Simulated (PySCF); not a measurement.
PySCF input (TPSSh/def2-TZVPD):

```python
from pyscf import gto, scf, dft

mol = gto.M(
    atom='''
    B    -0.00000000   -0.00000000   -0.69204907
    N     0.00000000    0.00000000    0.54091630
    H    -0.00000000   -0.00000000   -1.85890057
    H     0.00000000    0.00000000    1.53273184
    ''',
    basis='def2-tzvpd',
    charge=0,
    spin=0,
    verbose=4,
)

mf = dft.RKS(mol, xc='tpssh').density_fit(auxbasis='def2-universal-jkfit')
mf.grids.level = 3
mf.conv_tol = 1e-9
mf.max_cycle = 100
mf.max_memory = 1500
mf.kernel()
if not mf.converged:
    mf = mf.newton()
    mf.kernel(mf.make_rdm1())
mf.analyze()
```

End of the output:

```
Extra cycle  E= -80.8388370169782  delta_E= 2.7e-12  |g|= 3.83e-06  |ddm|= 6.13e-06
converged SCF energy = -80.8388370169782
**** SCF Summaries ****
Total Energy =                         -80.838837016978232
Nuclear Repulsion Energy =              23.912878796402456
One-electron Energy =                 -155.707690807781006
Two-electron Energy =                   50.955974994400322
Two-electron Coulomb Energy =           62.669223556692970
DFT Exchange-Correlation Energy =      -11.713248562292646
HOMO-LUMO gap [eV] =                     8.041255269977466
**** MO energy ****
MO #1   energy= -14.227539507692   occ= 2
MO #2   energy= -6.69417478496084  occ= 2
MO #3   energy= -0.806187723328717 occ= 2
MO #4   energy= -0.52952083750308  occ= 2
MO #5   energy= -0.433010529025605 occ= 2
MO #6   energy= -0.286565458190041 occ= 2
MO #7   energy= -0.286565458190025 occ= 2
MO #8   energy= 0.0089452248772493 occ= 0
MO #9   energy= 0.00894522487727319 occ= 0
MO #10  energy= 0.00897184229607019 occ= 0
MO #11  energy= 0.0354029103363143 occ= 0
MO #12  energy= 0.0725083849254844 occ= 0
MO #13  energy= 0.11815797877096   occ= 0
MO #14  energy= 0.118157978770961  occ= 0
MO #15  energy= 0.13387878052453   occ= 0
MO #16  energy= 0.133878789971274  occ= 0
MO #17  energy= 0.148767557513411  occ= 0
MO #18  energy= 0.162506090330691  occ= 0
MO #19  energy= 0.162506090330703  occ= 0
MO #20  energy= 0.169482183704614  occ= 0
MO #21  energy= 0.200209161738847  occ= 0
MO #22  energy= 0.216230524238026  occ= 0
MO #23  energy= 0.216230524238047  occ= 0
MO #24  energy= 0.267999819424348  occ= 0
MO #25  energy= 0.314762405274308  occ= 0
MO #26  energy= 0.342982737227849  occ= 0
MO #27  energy= 0.342982737227876  occ= 0
MO #28  energy= 0.374893956357179  occ= 0
MO #29  energy= 0.374894064369499  occ= 0
MO #30  energy= 0.388822497745212  occ= 0
MO #31  energy= 0.470660638895106  occ= 0
MO #32  energy= 0.525608281771937  occ= 0
MO #33  energy= 0.556536154939206  occ= 0
MO #34  energy= 0.556536154939218  occ= 0
MO #35  energy= 0.558147088890724  occ= 0
MO #36  energy= 0.558147149562035  occ= 0
MO #37  energy= 0.573066007361801  occ= 0
MO #38  energy= 0.573066007361809  occ= 0
MO #39  energy= 0.681752690363247  occ= 0
MO #40  energy= 0.738452884956713  occ= 0
MO #41  energy= 0.738452884956727  occ= 0
MO #42  energy= 0.754500673195368  occ= 0
MO #43  energy= 0.895444994053927  occ= 0
MO #44  energy= 0.967572620663214  occ= 0
MO #45  energy= 1.15738172511285   occ= 0
MO #46  energy= 1.16549994976731   occ= 0
MO #47  energy= 1.16549994976734   occ= 0
MO #48  energy= 1.27354420436111   occ= 0
MO #49  energy= 1.30295282983389   occ= 0
MO #50  energy= 1.30295303845405   occ= 0
MO #51  energy= 1.42409762038263   occ= 0
MO #52  energy= 1.42409762038265   occ= 0
MO #53  energy= 1.48668318666702   occ= 0
MO #54  energy= 1.73233697531633   occ= 0
MO #55  energy= 1.73233697531636   occ= 0
MO #56  energy= 1.86167683398737   occ= 0
MO #57  energy= 1.86167683398742   occ= 0
MO #58  energy= 1.88600467897386   occ= 0
MO #59  energy= 1.92189733728758   occ= 0
MO #60  energy= 1.92189775320158   occ= 0
MO #61  energy= 1.94161709974459   occ= 0
MO #62  energy= 1.94161836311883   occ= 0
MO #63  energy= 1.97726139104924   occ= 0
MO #64  energy= 2.00132182731813   occ= 0
MO #65  energy= 2.00132182731813   occ= 0
MO #66  energy= 2.30609943653346   occ= 0
MO #67  energy= 2.30609943653347   occ= 0
MO #68  energy= 2.33191735252245   occ= 0
MO #69  energy= 2.59523028199926   occ= 0
MO #70  energy= 2.59523028199928   occ= 0
MO #71  energy= 2.74348782166564   occ= 0
MO #72  energy= 2.96001626771323   occ= 0
MO #73  energy= 3.07342953186651   occ= 0
MO #74  energy= 3.07342953186654   occ= 0
MO #75  energy= 3.23243873813042   occ= 0
MO #76  energy= 3.58041518304215   occ= 0
MO #77  energy= 3.68716782794803   occ= 0
MO #78  energy= 3.98788350752283   occ= 0
MO #79  energy= 3.98788350752287   occ= 0
MO #80  energy= 4.3089680109387    occ= 0
MO #81  energy= 4.30897889313362   occ= 0
MO #82  energy= 4.71889391869656   occ= 0
MO #83  energy= 4.71890519280009   occ= 0
MO #84  energy= 4.80979498240517   occ= 0
MO #85  energy= 4.85786295248774   occ= 0
MO #86  energy= 4.85786295248775   occ= 0
MO #87  energy= 5.07740399247357   occ= 0
MO #88  energy= 5.07740399247358   occ= 0
MO #89  energy= 5.47328175929023   occ= 0
MO #90  energy= 6.41647326613344   occ= 0
MO #91  energy= 14.7929087366936   occ= 0
MO #92  energy= 32.4943813130338   occ= 0
 ** Mulliken pop on meta-lowdin orthogonal AOs  **
 ** Mulliken pop  **
pop of  0 B 1s            1.99979
pop of  0 B 2s            0.82351
pop of  0 B 3s            0.00461
pop of  0 B 4s            0.00036
pop of  0 B 5s            0.00065
pop of  0 B 6s            0.00008
pop of  0 B 2px           0.58810
pop of  0 B 2py           0.58810
pop of  0 B 2pz           0.92767
pop of  0 B 3px           0.00047
pop of  0 B 3py           0.00047
pop of  0 B 3pz           0.01249
pop of  0 B 4px           0.00049
pop of  0 B 4py           0.00049
pop of  0 B 4pz           0.00181
pop of  0 B 3dxy          0.00000
pop of  0 B 3dyz          0.00241
pop of  0 B 3dz^2         0.00130
pop of  0 B 3dxz          0.00241
pop of  0 B 3dx2-y2       0.00000
pop of  0 B 4dxy          0.00000
pop of  0 B 4dyz          0.00001
pop of  0 B 4dz^2         0.00054
pop of  0 B 4dxz          0.00001
pop of  0 B 4dx2-y2       0.00000
pop of  0 B 5dxy          0.00000
pop of  0 B 5dyz          0.00044
pop of  0 B 5dz^2         0.00072
pop of  0 B 5dxz          0.00044
pop of  0 B 5dx2-y2       0.00000
pop of  0 B 4f-3          0.00000
pop of  0 B 4f-2          0.00000
pop of  0 B 4f-1          0.00003
pop of  0 B 4f+0          0.00292
pop of  0 B 4f+1          0.00003
pop of  0 B 4f+2          0.00000
pop of  0 B 4f+3          0.00000
pop of  1 N 1s            1.99994
pop of  1 N 2s            1.23201
pop of  1 N 3s            0.00377
pop of  1 N 4s            0.00066
pop of  1 N 5s            0.00022
pop of  1 N 6s            0.00012
pop of  1 N 2px           1.40218
pop of  1 N 2py           1.40218
pop of  1 N 2pz           1.30093
pop of  1 N 3px           0.00151
pop of  1 N 3py           0.00151
pop of  1 N 3pz           0.00184
pop of  1 N 4px           0.00000
pop of  1 N 4py           0.00000
pop of  1 N 4pz           0.00051
pop of  1 N 3dxy          0.00000
pop of  1 N 3dyz          0.00001
pop of  1 N 3dz^2         0.00564
pop of  1 N 3dxz          0.00001
pop of  1 N 3dx2-y2       0.00000
pop of  1 N 4dxy          0.00000
pop of  1 N 4dyz          0.00073
pop of  1 N 4dz^2         0.00070
pop of  1 N 4dxz          0.00073
pop of  1 N 4dx2-y2       0.00000
pop of  1 N 5dxy          0.00000
pop of  1 N 5dyz          0.00122
pop of  1 N 5dz^2         0.00085
pop of  1 N 5dxz          0.00122
pop of  1 N 5dx2-y2       0.00000
pop of  1 N 4f-3          0.00000
pop of  1 N 4f-2          0.00000
pop of  1 N 4f-1          0.00063
pop of  1 N 4f+0          0.00225
pop of  1 N 4f+1          0.00063
pop of  1 N 4f+2          0.00000
pop of  1 N 4f+3          0.00000
pop of  2 H 1s            0.94000
pop of  2 H 2s            0.00710
pop of  2 H 3s            0.00178
pop of  2 H 2px           0.00008
pop of  2 H 2py           0.00008
pop of  2 H 2pz           0.00180
pop of  2 H 3px           0.00017
pop of  2 H 3py           0.00017
pop of  2 H 3pz           0.00041
pop of  3 H 1s            0.70907
pop of  3 H 2s            0.00730
pop of  3 H 3s            0.00513
pop of  3 H 2px           0.00141
pop of  3 H 2py           0.00141
pop of  3 H 2pz           0.00073
pop of  3 H 3px           0.00010
pop of  3 H 3py           0.00010
pop of  3 H 3pz           0.00081
 ** Mulliken atomic charges  **
charge of    0B =      0.03965
charge of    1N =     -0.36201
charge of    2H =      0.04842
charge of    3H =      0.27394
Dipole moment(X, Y, Z, Debye):  0.00000,  0.00000, -0.00765
```
